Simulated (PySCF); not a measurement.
Level of theory: PySCF with PBE-D3(BJ)/def2-TZVP // BP86-D3(BJ)/def2-SVP. Isolated molecules, 0 K electronic values unless said otherwise. 

Reference species: [Mo(F)6] (neutral, multiplicity 1).

```json
{
 "HOMO–LUMO gap": "4.33 eV",
 "HOMO": "-10.68 eV"
}
```

Changed species: [Mo(F)5(CH3)] (1 of 6 F replaced by CH3; the reference has 0 of 6 F replaced by CH3).

Q: Predict the effect on the HOMO–LUMO gap and HOMO.

A: the HOMO–LUMO gap decreases by 1.81 eV, to 2.52 eV; the HOMO rises by 2.47 eV, to -8.21 eV.
